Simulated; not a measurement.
Results of a calculation; reference values are marked as such.
Question: Numerical settings for the hassium ion Hs+, [Rn] 5f14 6d5 7s2. Code: a radial shooting solver on a logarithmic mesh with Libxc functionals. Model: Dirac Kohn-Sham, PBE, spin-unpolarised, spherical densities, point nucleus; open shells are shared between the two j in proportion to 2j + 1. The defaults (mesh step 0.008 in ln r, mesh end at 40 bohr or more with all orbitals vanishing there, Anderson mixing 0.5 over 9 steps, residual threshold near 1e-9 with the energy settled to 1e-9 hartree or 1e-11 of itself, here a cap of 78 iterations) give E = -42964.532 hartree and 6d5/2 at -13.276 eV in 15 iterations. Run on one thread of a shared host, so times are rough (Arm Neoverse V2): 0.22 s of CPU time, 0.22 s wall, 15 iterations on 2686 mesh points. One setting is changed at a time: mesh step in ln r 0.005; mesh step in ln r 0.02; mesh step in ln r 0.2; mesh end (bohr) 2; mesh end (bohr) 12; residual threshold 0.1; residual threshold 1e-05; mixing 1.5; linear mixing, mixing 0.2; linear mixing, mixing 1; mixing history 2; iteration cap 5. Which runs fail to converge, and which converge to a wrong energy?

Answer: Not converged within the cap: mesh step in ln r 0.2; linear mixing, mixing 0.2; linear mixing, mixing 1; iteration cap 5. Settled on a wrong energy, with an occupied level pushed above zero by the early mesh end: mesh end (bohr) 2 (+19.8 hartree). Apart from these: no run marked as converged misses the energy by more than 1 mhartree.
